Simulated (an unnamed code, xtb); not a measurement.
One start relaxed at several levels (xtb for GFN2-xTB, else the unnamed code in def2-SVP; the unnamed code runs restricted): Ga2Br4, start arrangement: direct bond, ends eclipsed.

```xyz
6

Ga    -0.3770    -0.7992    -0.8412
Ga     0.3770     0.7992     0.8412
Br    -0.8615    -0.0499    -3.0907
Br    -0.6403    -3.1336    -0.2602
Br     0.6403     3.1336     0.2602
Br     0.8615     0.0499     3.0907
```
Charge 0, spin multiplicity 1.

Bonds are judged by distance (1.2 times the sum of covalent radii, 1.32 for bridging hydrogen, 1.5 where pieces are held stiffly; atoms across a flat four-ring of two O, N, S or halogen bridges, and doubly bridged s-block atoms, are not joined).

```json
[
 {"level": "GFN2-xTB", "first stationary point": "very flat stationary point, held planar by the start's symmetry (lowest mode 6i cm⁻¹)", "lowering from it (kcal/mol)": "0.0", "final structure": "network as at the start; planar, 5 bonds (4 Br with 1 neighbour, 2 Ga with 3 neighbours) [Br][Ga]([Br])[Ga]([Br])[Br]", "point group": "D2h", "Br–Ga bonds (Å)": "2.330", "Ga–Ga bonds (Å)": "2.605", "lowest mode (cm⁻¹)": "6i", "rough cost (core-s, shared machine)": "-"},
 {"level": "PBE", "first stationary point": "very flat saddle for twisting about Ga–Ga, held planar by the start's symmetry (lowest mode 8i cm⁻¹)", "lowering from it (kcal/mol)": "0.0", "final structure": "network as at the start; planar, 5 bonds (4 Br with 1 neighbour, 2 Ga with 3 neighbours) [Br][Ga]([Br])[Ga]([Br])[Br]", "point group": "D2h", "Br–Ga bonds (Å)": "2.306", "Ga–Ga bonds (Å)": "2.481", "lowest mode (cm⁻¹)": "8i", "rough cost (core-s, shared machine)": "100"},
 {"level": "PBE0", "first stationary point": "very flat saddle for twisting about Ga–Ga, held planar by the start's symmetry (lowest mode 7i cm⁻¹)", "lowering from it (kcal/mol)": "0.0", "final structure": "network as at the start; planar, 5 bonds (4 Br with 1 neighbour, 2 Ga with 3 neighbours) [Br][Ga]([Br])[Ga]([Br])[Br]", "point group": "D2h", "Br–Ga bonds (Å)": "(withheld)", "Ga–Ga bonds (Å)": "(withheld)", "lowest mode (cm⁻¹)": "7i", "rough cost (core-s, shared machine)": "300"}
]
```

Task: Estimate the withheld PBE0 entries.

Result: 
- PBE0, Br–Ga bonds (Å): 2.285
- PBE0, Ga–Ga bonds (Å): 2.464

GFN2-xTB: Another start of this set ends 12.7 kcal/mol lower at this level (Br3Ga + BrGa, closest contact Ga···Ga 3.15 Å; C3v).
PBE: Another start of this set ends 0.65 kcal/mol lower at this level (three-dimensional, 5 bonds (4 Br with 1 neighbour, 2 Ga with 3 neighbours); that end against this one: another conformation, Br–Ga–Ga–Br torsions 90° against 0/180°; D2d).
PBE0: Another start of this set ends 0.76 kcal/mol lower at this level (three-dimensional, 5 bonds (4 Br with 1 neighbour, 2 Ga with 3 neighbours); that end against this one: another conformation, Br–Ga–Ga–Br torsions 90° against 0/180°; D2d).
